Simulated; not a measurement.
Computed with an electronic-structure code on PBE0-D4/def2-TZVP structures; ΔE is electronic, products minus reactants. CBS: MP2 limit from def2 TZ/QZ plus the TZ coupled-cluster correction, frozen cores. This one scheme is used for every species. Functionals use def2-TZVPP. Each species was taken in one conformer, which may not be the lowest.

Consider the ligand exchange at a B–N bond: `CCNBN` + `N=CO` → `NB/N=C/O` + `CCN`.

| level | ΔE (kJ/mol) |
| --- | --- |
| PBE-D4 | 26.5 |
| PBE0-D4 | 27.6 |
| B2PLYP | 26.4 |
| PBE | 25.5 |
| PBE0 | 26.7 |
| HF/def2-TZVPP | 23.7 |
| SCS-MP2/def2-TZVPP | 28.0 |
| CCSD/CBS(def2) | 29.8 |

(1) What does CCSD(T)/CBS give? (An estimate is asked.)

Largest T1 diagnostic among the species: 0.015.

## Answers

(1) The program gave: +28.9 kJ/mol. The listed levels differ from it by -2.4, -1.3, -2.5, -3.4, -2.2, -5.2, -0.9, 0.9 kJ/mol.

In def2-TZVPP, CCSD(T) changes the Hartree–Fock value by +4.4 kJ/mol (the triples alone add −0.8 kJ/mol) and MP2 changes it by +3.8 kJ/mol.

CCSD(T)/CBS has its own doubt, a few kJ/mol and more with outer-core shells, so smaller differences from it don't rank the levels.

Wall-clock times of runs on species here (6 to 14 atoms): PBE-D4/def2-TZVPP single point (4 runs), 0.9 to 3.2 s each; CCSD(T)/def2-TZVPP single point (4 runs), 8 s to 3.3 min each. They ran on 2 to 4 threads of Arm Neoverse V1 or Arm Neoverse V2 (where recorded). Some hosts were shared with other jobs. The program was a development build.
